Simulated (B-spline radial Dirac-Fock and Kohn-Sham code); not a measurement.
## M3 edges in EELS at 200 kV and 100 mrad, Pm to Bk

The computed values come from an atomic code on a B-spline grid: the first Born approximation with generalised oscillator strengths from a Dirac-Hartree-Slater potential (longitudinal and transverse terms; continuum final states only, so no white lines or fine structure). Partial cross sections in barn for windows above the edge. Edges are tabulated values, any marked * orbital energies of the model.

```
 Z  element  edge (eV)  Δ = 50 eV  Δ = 100 eV  Δ = 200 eV
61       Pm     1357.0        227         447         831
62       Sm     1419.8        207         409         763
64       Gd     1544.0        166         334         633
65       Tb     1611.0        158         316         597
68       Er     1812.0        123         248         473
70       Yb     1950.0        106         213         407
71       Lu     2024.0       93.1         191         370
73       Ta     2194.0       74.8         157         308
74        W     2281.0       67.5         143         282
76       Os     2457.0       55.5         119         237
77       Ir     2551.0       50.4         109         218
78       Pt     2645.0       45.5        99.2         200
81       Tl     2957.0       36.3        78.6         158
82       Pb     3066.0       34.8        73.9         147
85       At     3426.0       31.5        62.1         119
86       Rn     3538.0       30.7        58.9         112
91       Pa     4174.0       18.9        37.7        73.2
92        U     4303.0       17.4        34.8        67.9
94       Pu     4563.0       15.2        30.3        59.1
95       Am     4698.0       14.1        28.1        55.0
97       Bk     4976.0       12.2        24.3        47.7
```
